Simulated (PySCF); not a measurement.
**How methods differ on the excitation energy of At⁺**

At⁺ [Xe] 4f14 5d10 6s2 6p4 (3P) → At⁺ [Xe] 4f14 5d10 6s1 6p5 (3P), as a difference of total energies. Computed with PySCF 2.14 in x2c-TZVPPall, with the spin-free X2C one-electron Hamiltonian (Gaussian nucleus). Correlated levels: valence and next inner shell: [Kr] 4d10 4f14 frozen. The calculations carry no spin-orbit coupling.

```csv
method,excitation energy (eV)
UHF,14.246
MP2 (valence and next inner shell),13.303
SCS-MP2 (valence and next inner shell),13.163
CCSD (valence and next inner shell),12.701
CCSD(T) (valence and next inner shell),11.908
```

Task: How much does correlation contribute at CCSD(T) (valence and next inner shell)?

Result: 11.908 − (14.246) = -2.338 eV, measured against UHF.

Spin-orbit coupling is strong in these open shells (close to jj coupling). The scalar numbers leave it out and a first-order estimate fails, so it can dominate the gap to the real levels.

The coupled-cluster amplitudes are large for the upper state (T1 above 0.03 or a double amplitude above 0.15), so a single reference is strained.
